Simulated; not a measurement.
The numbers below are computed, except where a source is named.
Charge is removed step by step from the 2p down level of the neptunium ion Np57+, starting from [He] 2s2 2p(up 3, down 3) 3s2 3p6 3d10 4s2 4p6. Code: a radial shooting solver on a logarithmic mesh with Libxc functionals. Model: scalar-relativistic Kohn-Sham, PBE, spin-polarised, spherical densities, finite nucleus; Fermi nuclear charge, rms radius 5.7436 fm.

removed (e)	E - E(0) (eV)	eigenvalue (eV)	E minus straight line (eV)
0	0.000	-21744	0.000
0.125	2715.6	-21793	-21.280
0.25	5437.2	-21841	-36.478
0.375	8164.9	-21890	-45.596
0.5	10898.7	-21938	-48.634
0.625	13638.6	-21987	-45.592
0.75	16384.6	-22036	-36.472
0.875	19136.6	-22084	-21.274
1	21895	-22133	0.000

Removing the whole electron costs 21895 eV by Delta-SCF, against 21744 eV from minus the eigenvalue at the starting occupation. Slater's transition state (half an electron removed) gives 21938 eV. Integrating minus the eigenvalue over the occupation (Janak's theorem) gives 21938 eV. In this scalar-relativistic scheme the density is built from large components alone, so the theorem holds only approximately. The mean slope of the eigenvalue, de/dn, is 389 eV per electron.

Time and hardware: 9 timed runs behind this took 0.18 s of wall time each, on one thread (processor not recorded).
